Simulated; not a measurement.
Results of a calculation; reference values are marked as such.
Sg, 106 electrons, occupied as [Rn] 5f14 6d4 7s2.

Level of theory: Dirac Kohn-Sham, PBE, spin-unpolarised, spherical densities, finite nucleus; open shells fill j = l - 1/2 first; Fermi nuclear charge, rms radius 5.97 fm (estimated from 0.836 A^(1/3) + 0.57 fm) (a radial shooting solver on a logarithmic mesh with Libxc functionals).

Energy parts (hartree):
total: -40745.6967
kinetic: 54957.5721
electron-nucleus: -109886.8868
Hartree: 14812.5056
exchange-correlation: -628.8876

Orbitals (lengths in bohr, moments of r in powers of bohr):
| orbital | occ. | eigenvalue (hartree) | <r^4> |
|---|---|---|---|
| 1s1/2 | 2 | -6067.861 | 8.828e-08 |
| 2s1/2 | 2 | -1200.604 | 0.00001101 |
| 2p1/2 | 2 | -1166.397 | 5.923e-06 |
| 2p3/2 | 4 | -873.4791 | 0.00001509 |
| 3s1/2 | 2 | -316.3017 | 0.0003930 |
| 3p1/2 | 2 | -299.9324 | 0.0003217 |
| 3p3/2 | 4 | -230.0123 | 0.0006321 |
| 3d3/2 | 4 | -204.3519 | 0.0003853 |
| 3d5/2 | 6 | -191.6053 | 0.0004606 |
| 4s1/2 | 2 | -87.18628 | 0.007492 |
| 4p1/2 | 2 | -79.35275 | 0.007322 |
| 4p3/2 | 4 | -59.88462 | 0.01318 |
| 4d3/2 | 4 | -47.62006 | 0.01279 |
| 4d5/2 | 6 | -44.30151 | 0.01483 |
| 4f5/2 | 6 | -28.15548 | 0.01285 |
| 4f7/2 | 8 | -27.20326 | 0.01377 |
| 5s1/2 | 2 | -21.08238 | 0.1150 |
| 5p1/2 | 2 | -17.70821 | 0.1288 |
| 5p3/2 | 4 | -12.40343 | 0.2343 |
| 5d3/2 | 4 | -7.47889 | 0.3350 |
| 5d5/2 | 6 | -6.70799 | 0.3955 |
| 5f5/2 | 6 | -1.10955 | 1.404 |
| 5f7/2 | 8 | -0.97381 | 1.606 |
| 6s1/2 | 2 | -3.26099 | 2.470 |
| 6p1/2 | 2 | -2.16946 | 3.670 |
| 6p3/2 | 4 | -1.25412 | 8.534 |
| 6d3/2 | 4 | -0.14683 | 82.77 |
| 6d5/2 | 0 | -0.09885 | 140.4 |
| 7s1/2 | 2 | -0.23977 | 177.1 |
| 7p1/2 | 0 | -0.07645 | 733.1 |

The highest occupied level is 6d3/2 at -3.995 eV. For comparison, the ionisation energy in NIST's Atomic Spectra Database is 7.8 eV (semi-empirical). In exact Kohn-Sham theory the highest level is minus the ionisation energy, but local and semilocal functionals leave it too shallow, through self-interaction and a potential that decays too fast; potentials with the right tail come closer. The electron density at the nucleus is 2.053e+07 e/bohr^3. Summed over all electrons, <r^2> = 85.12 bohr^2, which gives a Langevin (diamagnetic) susceptibility term of -67.4 x 10^-6 cm^3/mol.

Beside tabulated values, note that spin-unpolarised runs miss the spin-polarisation part of the exchange energy of open shells.

The run behind this took 0.26 s of wall time on one thread (processor not recorded).
